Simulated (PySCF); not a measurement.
beryllium atom (Be), singlet.

Input for PySCF:
```python
from pyscf import gto, scf, dft

mol = gto.Mole()
mol.atom = '''
    Be    0.00000000    0.00000000    0.00000000
'''
mol.basis = 'pc-1'
mol.verbose = 4
mol.build()

mf = dft.RKS(mol)
mf.xc = 'r2scan'
mf = mf.density_fit(auxbasis='def2-universal-jkfit')
mf.kernel()
```

Q: What does this run give for the HOMO-LUMO gap?

A: 
```yaml
HOMO-LUMO gap: 5.19 eV
```
